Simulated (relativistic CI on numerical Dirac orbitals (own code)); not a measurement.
## Energy levels of Bk⁵⁺

These numbers are calculated, not measured: Dirac-Coulomb-Breit CI, separate exchange-only KLI orbitals for each configuration, QED by a radiative potential, valence Slater integrals scaled by 0.7 (own radial code, finite nucleus).

Configurations in the expansion (outside the closed core [Rn]): 5f⁶.

The lowest level is 5f⁶ ⁵D0, with 44 % of that term; Hund's rules for 5f⁶ give ⁷F with J = 0, of which the calculation keeps J, while another term leads.

| No. | Configuration | Term | J | E (cm⁻¹) | % | jj configuration (%) |
| --- | --- | --- | --- | --- | --- | --- |
| 1 | 5f⁶ | ⁵D | 0 | 0.0 | 44 | 5f5/2^6 (80) |
| 2 | 5f⁶ | ⁷F | 1 | 5747.4 | 52 | 5f5/2^5 5f7/2 (81) |
| 3 | 5f⁶ | ⁷F | 2 | 10328.2 | 69 | 5f5/2^4 5f7/2^2 (57) |
| 4 | 5f⁶ | ⁷F | 3 | 13736.6 | 74 | 5f5/2^4 5f7/2^2 (45) |
| 5 | 5f⁶ | ⁷F | 4 | 16354.6 | 72 | 5f5/2^4 5f7/2^2 (41) |
| 6 | 5f⁶ | ⁷F | 0 | 17521.7 | 58 | 5f5/2^4 5f7/2^2 (62) |
| 7 | 5f⁶ | ⁷F | 6 | 17888.1 | 33 | 5f5/2^5 5f7/2 (56) |
| 8 | 5f⁶ | ⁷F | 5 | 18146.5 | 63 | 5f5/2^4 5f7/2^2 (41) |
| 9 | 5f⁶ | ⁵L | 6 | 23655.5 | 31 | 5f5/2^4 5f7/2^2 (49) |
| 10 | 5f⁶ | ⁷F | 1 | 23825.2 | 37 | 5f5/2^4 5f7/2^2 (43) |
| 11 | 5f⁶ | ³F | 2 | 26676.2 | 33 | 5f5/2^5 5f7/2 (50) |
| 12 | 5f⁶ | ⁵H | 3 | 28066.0 | 25 | 5f5/2^5 5f7/2 (52) |
| 13 | 5f⁶ | ⁵D | 2 | 29162.0 | 56 | 5f5/2^4 5f7/2^2 (57) |
| 14 | 5f⁶ | ⁵L | 7 | 29314.8 | 50 | 5f5/2^4 5f7/2^2 (88) |
| 15 | 5f⁶ | ³I | 5 | 29426.4 | 18 | 5f5/2^4 5f7/2^2 (46) |
| 16 | 5f⁶ | ⁵H | 4 | 29793.9 | 22 | 5f5/2^5 5f7/2 (44) |
| 17 | 5f⁶ | ⁵L | 6 | 31982.2 | 28 | 5f5/2^3 5f7/2^3 (41) |
| 18 | 5f⁶ | ⁵D | 3 | 32787.7 | 33 | 5f5/2^4 5f7/2^2 (59) |
| 19 | 5f⁶ | ⁵L | 8 | 32912.0 | 54 | 5f5/2^4 5f7/2^2 (65) |
| 20 | 5f⁶ | ⁵L | 10 | 33496.7 | 35 | 5f5/2^4 5f7/2^2 (84) |
| 21 | 5f⁶ | ⁵G | 4 | 33739.5 | 28 | 5f5/2^4 5f7/2^2 (50) |
| 22 | 5f⁶ | ⁵G | 5 | 34294.4 | 16 | 5f5/2^4 5f7/2^2 (50) |
| 23 | 5f⁶ | ⁵G | 2 | 34851.7 | 35 | 5f5/2^4 5f7/2^2 (58) |
| 24 | 5f⁶ | ⁵L | 9 | 35107.8 | 58 | 5f5/2^4 5f7/2^2 (53) |
| 25 | 5f⁶ | ⁵D | 0 | 36069.5 | 61 | 5f5/2^3 5f7/2^3 (51) |
| 26 | 5f⁶ | ⁵G | 3 | 36386.3 | 28 | 5f5/2^4 5f7/2^2 (39) |
| 27 | 5f⁶ | ⁵H | 7 | 36626.1 | 33 | 5f5/2^3 5f7/2^3 (62) |
| 28 | 5f⁶ | ⁵H | 4 | 36889.2 | 26 | 5f5/2^4 5f7/2^2 (76) |
| 29 | 5f⁶ | ⁵K | 6 | 37469.1 | 25 | 5f5/2^4 5f7/2^2 (65) |
| 30 | 5f⁶ | ⁵I | 5 | 37601.1 | 32 | 5f5/2^4 5f7/2^2 (72) |
| 31 | 5f⁶ | ⁵H | 3 | 37785.8 | 25 | 5f5/2^3 5f7/2^3 (57) |
| 32 | 5f⁶ | ⁵G | 4 | 38203.7 | 29 | 5f5/2^4 5f7/2^2 (56) |
| 33 | 5f⁶ | ⁵K | 5 | 38484.5 | 35 | 5f5/2^4 5f7/2^2 (49) |
| 34 | 5f⁶ | ⁵F | 1 | 38900.3 | 54 | 5f5/2^3 5f7/2^3 (53) |
| 35 | 5f⁶ | ³K | 8 | 40046.7 | 21 | 5f5/2^4 5f7/2^2 (64) |
| 36 | 5f⁶ | ⁵I | 6 | 40050.2 | 26 | 5f5/2^4 5f7/2^2 (74) |
| 37 | 5f⁶ | ⁵G | 2 | 40880.3 | 51 | 5f5/2^4 5f7/2^2 (46) |
| 38 | 5f⁶ | ³F | 4 | 41084.5 | 31 | 5f5/2^3 5f7/2^3 (49) |
| 39 | 5f⁶ | ⁵K | 7 | 41164.0 | 31 | 5f5/2^4 5f7/2^2 (57) |
| 40 | 5f⁶ | ⁵I | 8 | 41415.6 | 46 | 5f5/2^3 5f7/2^3 (51) |
| 41 | 5f⁶ | ⁵K | 6 | 41456.2 | 23 | 5f5/2^4 5f7/2^2 (52) |
| 42 | 5f⁶ | ³O | 10 | 42014.4 | 45 | 5f5/2^3 5f7/2^3 (81) |
| 43 | 5f⁶ | ⁵P | 2 | 42069.7 | 23 | 5f5/2^4 5f7/2^2 (57) |
| 44 | 5f⁶ | ⁵G | 3 | 42339.8 | 29 | 5f5/2^3 5f7/2^3 (52) |
| 45 | 5f⁶ | ⁵H | 5 | 42933.6 | 36 | 5f5/2^3 5f7/2^3 (68) |

Energies count from the lowest computed level. Filled j subshells are mostly left out of the jj labels.

The mean weight of the leading LS term, summed over parents, in these 45 levels is 39 %, and that of the leading jj configuration (from the same eigenvectors) 57 %, so jj coupling describes them better and the LS labels are nominal.

One configuration and one scale for all Slater integrals: terms of lower spin can come out thousands of cm⁻¹ low, and their order can be wrong.

LS names give the leading component of a level, which can be under half, so a name can repeat, a term be missing and a line seem to break the LS rules.

Time and hardware: the calculation behind this took 0.23 s of wall time on one thread (processor not recorded).
